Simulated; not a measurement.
Results of a calculation; reference values are marked as such.
Species: Cf III. Configuration: [Rn] 5f10. Level of theory: Dirac Kohn-Sham, PBE, spin-unpolarised, spherical densities, point nucleus; open shells fill j = l - 1/2 first (a radial shooting solver on a logarithmic mesh with Libxc functionals).

X-ray form factor f0, the Fourier transform of the density (f0(0) = 96):

| sin(theta)/lambda (1/angstrom) | f0 (electrons) |
|---|---|
| 0.05 | 95.020 |
| 0.1 | 92.279 |
| 0.15 | 88.271 |
| 0.2 | 83.589 |
| 0.25 | 78.739 |
| 0.3 | 74.059 |
| 0.4 | 65.793 |
| 0.5 | 59.058 |
| 0.6 | 53.519 |
| 0.8 | 44.853 |
| 1 | 38.356 |
| 1.25 | 32.116 |
| 1.5 | 27.095 |
| 2 | 19.681 |

Time and hardware: the calculation behind this took 0.24 s of wall time on one thread (processor not recorded).
